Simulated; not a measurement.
Values are calculated unless marked as measured or tabulated.
Es+, 98 electrons, occupied as [Rn] 5f10.5 7s1.5 (fractional occupations, a model configuration). Level of theory: scalar-relativistic Kohn-Sham, LDA (Slater exchange, Perdew-Wang correlation), spin-polarised, spherical densities, finite nucleus; open shells are filled with parallel spins first (spin-orbit coupling, left out, can overturn this in heavy ions); Fermi nuclear charge, rms radius 5.85 fm (estimated from 0.836 A^(1/3) + 0.57 fm) (a radial shooting solver on a logarithmic mesh with Libxc functionals).

Normalised radial functions P(r) = r R(r), r in bohr:

| r | 6s down | 6p up | 6p down |
|---|---|---|---|
| 0.0005084 | 0.0574 | 0.0010 | 0.0010 |
| 0.000815 | 0.0769 | 0.0021 | 0.0021 |
| 0.001317 | 0.1006 | 0.0046 | 0.0045 |
| 0.002112 | 0.1252 | 0.0095 | 0.0094 |
| 0.003413 | 0.1443 | 0.0197 | 0.0195 |
| 0.005471 | 0.1422 | 0.0394 | 0.0389 |
| 0.008842 | 0.0947 | 0.0750 | 0.0740 |
| 0.01418 | -0.0165 | 0.1266 | 0.1250 |
| 0.02273 | -0.1633 | 0.1731 | 0.1708 |
| 0.03673 | -0.2037 | 0.1418 | 0.1400 |
| 0.05888 | 0.0355 | -0.0457 | -0.0451 |
| 0.09515 | 0.3027 | -0.2402 | -0.2370 |
| 0.1525 | -0.0714 | -0.0016 | -0.0016 |
| 0.2465 | -0.3780 | 0.3341 | 0.3297 |
| 0.3952 | 0.4429 | -0.2082 | -0.2057 |
| 0.6336 | 0.1751 | -0.3746 | -0.3691 |
| 1.024 | -1.0103 | 0.6296 | 0.6219 |
| 1.642 | -0.7305 | 0.8734 | 0.8726 |
| 2.653 | -0.1356 | 0.3366 | 0.3447 |
| 4.253 | -0.0057 | 0.0421 | 0.0448 |
| 6.874 | 0.0000 | 0.0010 | 0.0011 |
| 11.02 | 0.0000 | 0.0000 | 0.0000 |

6s down: eigenvalue -66.652 eV, 5 radial nodes at r = 0.0134, 0.0561, 0.145, 0.316, 0.674 bohr, <r> = 1.27 bohr, 90 % of the charge inside 1.81 bohr. 6p up: eigenvalue -34.259 eV, 4 radial nodes at r = 0.0539, 0.153, 0.348, 0.773 bohr, <r> = 1.61 bohr, 90 % of the charge inside 2.33 bohr. 6p down: eigenvalue -32.973 eV, 4 radial nodes at r = 0.0539, 0.153, 0.348, 0.773 bohr, <r> = 1.62 bohr, 90 % of the charge inside 2.35 bohr.

The run behind this took 0.38 s of wall time on one thread (processor not recorded).
